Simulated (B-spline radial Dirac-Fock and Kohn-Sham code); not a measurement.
**Compton profile of Cm⁷⁴⁺**

System: curium as Cm⁷⁴⁺, [Ar] 3d4.

The run's input, task.json:

```json
{"items": [{
  "Z": 96,
  "q": 74,
  "cfg": [[1, 0, 2], [2, 0, 2], [2, 1, 6], [3, 0, 2], [3, 1, 6], [3, 2, 4]],
  "A": 247,
  "rrms": 5.8153,
  "do": ["scatter"],
  "s": [0.0, 0.05, 0.1, 0.15, 0.2, 0.25, 0.3, 0.35, 0.4, 0.45, 0.5, 0.6, 0.7, 0.8, 0.9, 1.0, 1.1, 1.2, 1.4, 1.6, 1.8, 2.0, 2.5, 3.0, 3.5, 4.0, 5.0, 6.0],
  "pz": [0, 0.1, 0.2, 0.3, 0.4, 0.5, 0.6, 0.8, 1.0, 1.2, 1.4, 1.6, 1.8, 2.0, 2.5, 3.0, 4.0, 5.0, 7.0, 10.0, 15.0, 20.0, 30.0, 40.0, 60.0, 100.0],
  "hv_scatter": [2000, 8047.8, 10000, 17479.3, 20000, 50000, 100000, 500000]
}]}
```

Command: `python xray_run.py task.json out`

Method: the impulse approximation on Dirac-Fock orbitals of the configuration average with a finite nucleus. Computed with a B-spline atomic structure program. pz is in atomic units of momentum; subshell profiles are per electron, for a selection of subshells; open shells are spread over both j values by their weights.

```
 pz   J total   J 2p1/2   J 2p3/2   J 3p3/2   J 3d5/2
  0    0.5276    0.0118    0.0143    0.0333    0.0221
  1    0.5261    0.0118    0.0143    0.0333    0.0221
1.2    0.5255    0.0118    0.0143    0.0333    0.0221
1.4    0.5247    0.0118    0.0143    0.0333    0.0221
1.6    0.5238    0.0118    0.0143    0.0333    0.0221
1.8    0.5228    0.0118    0.0143    0.0333    0.0221
  2    0.5217    0.0118    0.0143    0.0333    0.0221
2.5    0.5183    0.0118    0.0143    0.0332    0.0221
  3    0.5143    0.0118    0.0143    0.0332    0.0221
  4    0.5039    0.0118    0.0143    0.0329    0.0221
  5    0.4905    0.0118    0.0143    0.0323    0.0221
  7    0.4558    0.0118    0.0143    0.0301    0.0220
 10    0.3890    0.0117    0.0141    0.0240    0.0213
 15    0.2723    0.0113    0.0133    0.0116    0.0177
 20    0.1857    0.0105    0.0118   0.00416    0.0122
 30   0.09654   0.00795   0.00780   0.00170   0.00397
 40   0.05463   0.00527   0.00439   0.00146   0.00107
 60   0.02037   0.00196   0.00116  0.000475  8.85e-05
100  0.005162  0.000300  9.86e-05  3.85e-05  1.83e-06
```

J(0) = 0.5276. The 3p3/2 subshell gives the largest part, 25 %.

Mean momentum ⟨p⟩ by subshell (a.u.): 1s1/2 121, 2s1/2 43.3, 2p1/2 55.8, 2p3/2 43.8, 3s1/2 22.5, 3p1/2 26.6, 3p3/2 23.1, 3d3/2 27.5, 3d5/2 26.5.
